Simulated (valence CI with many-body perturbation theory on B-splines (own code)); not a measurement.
**Forbidden lines of Fm LII**

Computed by configuration interaction combined with many-body perturbation theory (CI+MBPT): three valence electrons over a frozen Dirac-Fock core [Kr] 4d10, radial functions for each j: 8 s, 8 p, 9 d, 9 f, 6 g, 3 h, 2 i, with the one-electron correlation potential Σ1 (screened to all orders), the two-electron term Σ2, the three-electron term Σ3, Breit, model QED; selected single and double excitations, second order for the rest, scaled by the run's own slope (own B-spline code, finite nucleus).

No measured spectrum was set against this ion. As an estimate, large intervals hold to a few tenths of a per cent, small ones and those within an open d or f shell to about a per cent. Core correlation moves these levels by up to 8100 cm⁻¹, and in measured spectra 5 to 20 % of such shifts remained as error; rates that hang on mixing are uncertain with them. Only levels of the ground parity were solved; by the run's estimate the other parity begins above the list, which can be wrong where configurations are misplaced.

Lines 51 to 100 of 120 in falling wavelength, among levels below 99.086 eV, chosen from the decays that carry over 1 % of a level's rate. Wavelengths and rates use the calculated energies. S is in atomic units (e²a₀⁴ for E2 and M2, e²a₀⁶ for E3), for M1 in squared Bohr magnetons. Weak lines are less certain than strong ones. Lines between different terms over intervals too small for the method are left out, as are lines whose strength nearly cancels. The highest levels of a list are the least certain.

Levels are named by their leading jj configuration (3d3/2^4 stands for four electrons in 3d with j = 3/2), which in mixed levels can hold well under half, so a name can repeat and another be missing. Letters in brackets count levels of one name in rising energy.

| λ vac (Å) | Upper | Lower | Type | A (s⁻¹) | S (a.u.) |
| --- | --- | --- | --- | --- | --- |
| 556.3 | (4f5/2 4f7/2^2) J=11/2 [b] | (4f5/2^2 4f7/2) J=11/2 [b] | M1 | 6.54e+04 | 5.01e+00 |
| 555.8 | (4f5/2^2 4f7/2) J=3/2 [b] | (4f5/2^3) J=5/2 | M1 | 3.32e+04 | 8.44e-01 |
| 552.2 | (4f5/2 4f7/2^2) J=1/2 | (4f5/2^2 4f7/2) J=3/2 [b] | M1 | 9.70e+04 | 1.21e+00 |
| 548.9 | (4f5/2 4f7/2^2) J=1/2 | (4f5/2^2 4f7/2) J=1/2 | M1 | 1.25e+04 | 1.54e-01 |
| 540.9 | (4f5/2 4f7/2^2) J=5/2 [a] | (4f5/2^2 4f7/2) J=7/2 [b] | M1 | 1.72e+04 | 6.06e-01 |
| 537.9 | (4f5/2 4f7/2^2) J=13/2 [b] | (4f5/2^2 4f7/2) J=11/2 [b] | M1 | 2.85e+04 | 2.31e+00 |
| 534.1 | (4f5/2 4f7/2^2) J=15/2 | (4f5/2^2 4f7/2) J=13/2 | M1 | 6.26e+04 | 5.65e+00 |
| 532.9 | (4f5/2 4f7/2^2) J=9/2 [b] | (4f5/2^2 4f7/2) J=7/2 [b] | M1 | 1.25e+05 | 7.03e+00 |
| 531.1 | (4f5/2 4f7/2^2) J=7/2 [a] | (4f5/2^2 4f7/2) J=7/2 [a] | M1 | 3.48e+04 | 1.54e+00 |
| 527.5 | (4f5/2 4f7/2^2) J=11/2 [a] | (4f5/2^2 4f7/2) J=13/2 | M1 | 9.27e+03 | 6.06e-01 |
| 521.5 | (4f5/2 4f7/2^2) J=7/2 [a] | (4f5/2^2 4f7/2) J=5/2 [a] | M1 | 8.53e+04 | 3.59e+00 |
| 510.0 | (4f5/2 4f7/2^2) J=3/2 [a] | (4f5/2^2 4f7/2) J=3/2 [a] | M1 | 1.57e+05 | 3.09e+00 |
| 503.6 | (4f5/2 4f7/2^2) J=3/2 [a] | (4f5/2^2 4f7/2) J=5/2 [a] | M1 | 2.36e+04 | 4.47e-01 |
| 501.5 | (4f7/2^3) J=9/2 | (4f5/2 4f7/2^2) J=7/2 [a] | M1 | 8.19e+04 | 3.83e+00 |
| 498.8 | (4f5/2 4f7/2^2) J=3/2 [b] | (4f5/2^2 4f7/2) J=3/2 [b] | M1 | 5.21e+04 | 9.59e-01 |
| 496.7 | (4f5/2 4f7/2^2) J=3/2 [b] | (4f5/2^2 4f7/2) J=5/2 [b] | M1 | 2.94e+04 | 5.34e-01 |
| 496.4 | (4f5/2^2 4f7/2) J=7/2 [c] | (4f5/2^2 4f7/2) J=9/2 [a] | M1 | 9.89e+02 | 3.59e-02 |
| 496.1 | (4f5/2 4f7/2^2) J=3/2 [b] | (4f5/2^2 4f7/2) J=1/2 | M1 | 1.04e+05 | 1.89e+00 |
| 494.0 | (4f5/2 4f7/2^2) J=9/2 [a] | (4f5/2^2 4f7/2) J=9/2 [a] | M1 | 1.40e+05 | 6.24e+00 |
| 492.5 | (4f5/2 4f7/2^2) J=13/2 [a] | (4f5/2^2 4f7/2) J=11/2 [a] | M1 | 2.30e+05 | 1.43e+01 |
| 491.3 | (4f7/2^3) J=9/2 | (4f5/2 4f7/2^2) J=11/2 [a] | M1 | 3.15e+04 | 1.38e+00 |
| 476.7 | (4f5/2^2 4f7/2) J=9/2 [a] | (4f5/2^3) J=9/2 | M1 | 9.68e+04 | 3.89e+00 |
| 469.5 | (4f5/2 4f7/2^2) J=5/2 [b] | (4f5/2^2 4f7/2) J=3/2 [b] | M1 | 5.15e+04 | 1.19e+00 |
| 469.3 | (4f5/2 4f7/2^2) J=11/2 [a] | (4f5/2^2 4f7/2) J=9/2 [a] | M1 | 7.78e+04 | 3.58e+00 |
| 469.2 | (4f5/2 4f7/2^2) J=13/2 [b] | (4f5/2^2 4f7/2) J=15/2 | M1 | 1.04e+04 | 5.60e-01 |
| 467.6 | (4f5/2 4f7/2^2) J=5/2 [b] | (4f5/2^2 4f7/2) J=5/2 [b] | M1 | 1.10e+05 | 2.50e+00 |
| 466.8 | (4f7/2^3) J=9/2 | (4f5/2 4f7/2^2) J=9/2 [a] | M1 | 1.06e+05 | 4.01e+00 |
| 464.7 | (4f7/2^3) J=9/2 | (4f5/2^2 4f7/2) J=7/2 [c] | M1 | 2.45e+04 | 9.10e-01 |
| 464.5 | (4f5/2 4f7/2^2) J=5/2 [a] | (4f5/2^2 4f7/2) J=7/2 [a] | M1 | 3.77e+04 | 8.40e-01 |
| 462.4 | (4f5/2 4f7/2^2) J=5/2 [a] | (4f5/2^2 4f7/2) J=3/2 [a] | M1 | 4.11e+04 | 9.05e-01 |
| 460.3 | (4f5/2 4f7/2^2) J=7/2 [a] | (4f5/2^2 4f7/2) J=9/2 [a] | M1 | 2.37e+03 | 6.86e-02 |
| 458.6 | (4f5/2 4f7/2^2) J=9/2 [b] | (4f5/2^2 4f7/2) J=7/2 [a] | M1 | 1.21e+04 | 4.32e-01 |
| 458.3 | (4f7/2^3) J=15/2 | (4f5/2 4f7/2^2) J=13/2 [a] | M1 | 1.85e+05 | 1.06e+01 |
| 457.2 | (4f5/2 4f7/2^2) J=5/2 [a] | (4f5/2^2 4f7/2) J=5/2 [a] | M1 | 1.52e+04 | 3.23e-01 |
| 452.2 | (4f5/2 4f7/2^2) J=17/2 | (4f5/2^2 4f7/2) J=15/2 | M1 | 6.31e+04 | 3.89e+00 |
| 450.2 | (4f5/2^2 4f7/2) J=1/2 | (4f5/2^3) J=3/2 | M1 | 7.41e+04 | 5.01e-01 |
| 449.7 | (4f5/2^2 4f7/2) J=5/2 [b] | (4f5/2^3) J=3/2 | M1 | 4.20e+04 | 8.50e-01 |
| 448.0 | (4f5/2^2 4f7/2) J=3/2 [b] | (4f5/2^3) J=3/2 | M1 | 1.47e+03 | 1.97e-02 |
| 446.2 | (4f5/2 4f7/2^2) J=5/2 [c] | (4f5/2^2 4f7/2) J=7/2 [c] | M1 | 7.95e+04 | 1.57e+00 |
| 437.7 | (4f5/2 4f7/2^2) J=9/2 [c] | (4f5/2^2 4f7/2) J=9/2 [b] | M1 | 2.71e+04 | 8.42e-01 |
| 428.0 | (4f5/2 4f7/2^2) J=1/2 | (4f5/2^2 4f7/2) J=3/2 [a] | M1 | 9.46e+03 | 5.50e-02 |
| 427.0 | (4f5/2 4f7/2^2) J=5/2 [b] | (4f5/2^2 4f7/2) J=7/2 [b] | M1 | 4.89e+04 | 8.48e-01 |
| 422.1 | (4f5/2 4f7/2^2) J=7/2 [b] | (4f5/2^2 4f7/2) J=5/2 [b] | M1 | 9.34e+04 | 2.08e+00 |
| 421.2 | (4f5/2 4f7/2^2) J=9/2 [a] | (4f5/2^2 4f7/2) J=11/2 [a] | M1 | 2.37e+04 | 6.56e-01 |
| 419.2 | (4f5/2 4f7/2^2) J=11/2 [b] | (4f5/2^2 4f7/2) J=13/2 | M1 | 1.01e+04 | 3.32e-01 |
| 419.0 | (4f5/2^2 4f7/2) J=7/2 [a] | (4f5/2^3) J=9/2 | M1 | 2.32e+04 | 5.05e-01 |
| 408.6 | (4f5/2 4f7/2^2) J=13/2 [b] | (4f5/2^2 4f7/2) J=13/2 | M1 | 2.91e+04 | 1.03e+00 |
| 403.0 | (4f5/2 4f7/2^2) J=11/2 [a] | (4f5/2^2 4f7/2) J=11/2 [a] | M1 | 2.80e+04 | 8.16e-01 |
| 399.1 | (4f5/2 4f7/2^2) J=7/2 [c] | (4f5/2^2 4f7/2) J=9/2 [b] | M1 | 6.36e+04 | 1.20e+00 |
| 397.0 | (4f5/2 4f7/2^2) J=9/2 [c] | (4f5/2^2 4f7/2) J=11/2 [b] | M1 | 3.85e+04 | 8.94e-01 |

Cost: the run behind this took 94 s of wall time on one thread of Intel Xeon at 2.3 GHz. The host was shared, so the time is rough.
